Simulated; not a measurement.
The gradient vanishes at this geometry of [Be(Et)]+ (point group Cs).

```xyz
8

Be     1.3630     1.4482     0.6144
C      0.6277    -0.0610     0.3241
C     -0.7344    -0.0454    -0.3727
H      0.5937    -0.5092     1.3354
H      1.4045    -0.5994    -0.2516
H     -0.6914     0.3834    -1.3810
H     -1.5034     0.4788     0.2073
H     -1.0597    -1.0952    -0.4757
```
Charge +1, spin multiplicity 1.

Task: A frequency calculation with PBE/def2-TZVP, restricted follows. What does it show?

Result: Minimum. Vibrational wavenumbers (cm⁻¹): 217, 272, 588, 737, 897, 916 (the lowest ones).
